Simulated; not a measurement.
H2BO2, charge +1, singlet, geometry from GFN2-xTB (a state made from the parent by changing its charge). Base run: PBE0/def2-SVP.

Here is a job for the program.
Input:
```yaml
crystal:
  periodic: [false, false, false]
  atoms:
    - {symbol: O, position_ang: [1.14874976, 0.11439315, -0.40506239]}
    - {symbol: B, position_ang: [0.00000000, 0.00000000, -0.00000000]}
    - {symbol: O, position_ang: [-1.14874976, -0.11439315, 0.40506239]}
    - {symbol: H, position_ang: [2.04754253, 0.12724680, -0.72918209]}
    - {symbol: H, position_ang: [-2.04754253, -0.12724680, 0.72918209]}
basis:
  gaussian:
    orbitals: def2-SVP
hamiltonian:
  xc: pbe0
total_charge: 1
```

The bond that is stretched is that between atoms 5 and 3. A test that says stable can miss a lower solution.

The base run was repeated with changes; each row names its change, and settings that it needs were set with it.

```json
[
 {"change": "base", "ΔE vs base (eV)": "0.00", "<S^2>": "0.000", "stability test says": "minimum (restricted orbitals)"},
 {"change": "spin_polarized = on; lower_state_search = off", "ΔE vs base (eV)": "0.00", "<S^2>": "0.000", "stability test says": "undecided (no full test)"},
 {"change": "spin_polarized = on; lower_state_search = standard", "ΔE vs base (eV)": "0.00", "<S^2>": "0.000", "stability test says": "minimum"},
 {"change": "bond × 1.25", "ΔE vs base (eV)": "0.89", "<S^2>": "0.000", "stability test says": "minimum (restricted orbitals)"},
 {"change": "spin_polarized = on; lower_state_search = off; bond × 1.25", "ΔE vs base (eV)": "0.89", "<S^2>": "0.000", "stability test says": "undecided (no full test)"},
 {"change": "spin_polarized = on; lower_state_search = standard; bond × 1.25", "ΔE vs base (eV)": "0.89", "<S^2>": "0.000", "stability test says": "minimum"},
 {"change": "bond × 1.5", "ΔE vs base (eV)": "2.39", "<S^2>": "0.000", "stability test says": "minimum (restricted orbitals)"},
 {"change": "spin_polarized = on; lower_state_search = off; bond × 1.5", "ΔE vs base (eV)": "2.39", "<S^2>": "0.000", "stability test says": "undecided (no full test)"},
 {"change": "spin_polarized = on; lower_state_search = standard; bond × 1.5", "ΔE vs base (eV)": "2.39", "<S^2>": "0.000", "stability test says": "minimum"},
 {"change": "bond × 1.8", "ΔE vs base (eV)": "3.97", "<S^2>": "0.000", "stability test says": "minimum (restricted orbitals)"},
 {"change": "spin_polarized = on; lower_state_search = off; bond × 1.8", "ΔE vs base (eV)": "3.97", "<S^2>": "0.000", "stability test says": "undecided (no full test)"},
 {"change": "spin_polarized = on; lower_state_search = standard; bond × 1.8", "ΔE vs base (eV)": "3.97", "<S^2>": "0.000", "stability test says": "minimum"},
 {"change": "bond × 2.2", "ΔE vs base (eV)": "5.44", "<S^2>": "0.000", "stability test says": "minimum (restricted orbitals)"},
 {"change": "spin_polarized = on; lower_state_search = off; bond × 2.2", "ΔE vs base (eV)": "5.44", "<S^2>": "0.000", "stability test says": "undecided (no full test)"},
 {"change": "spin_polarized = on; lower_state_search = standard; bond × 2.2", "ΔE vs base (eV)": "5.35", "<S^2>": "0.329", "stability test says": "minimum"},
 {"change": "bond × 3.0", "ΔE vs base (eV)": "6.55", "<S^2>": "0.000", "stability test says": "minimum (restricted orbitals)"},
 {"change": "spin_polarized = on; lower_state_search = off; bond × 3.0", "ΔE vs base (eV)": "5.76", "<S^2>": "0.623", "stability test says": "undecided (no full test)"},
 {"change": "spin_polarized = on; lower_state_search = standard; bond × 3.0", "ΔE vs base (eV)": "5.76", "<S^2>": "0.623", "stability test says": "minimum"}
]
```

Where a bond breaks into two radicals, a solution with restricted orbitals usually stops being the lowest and lies too high; an unrestricted one lies lower at the price of spin contamination, which <S^2> shows.
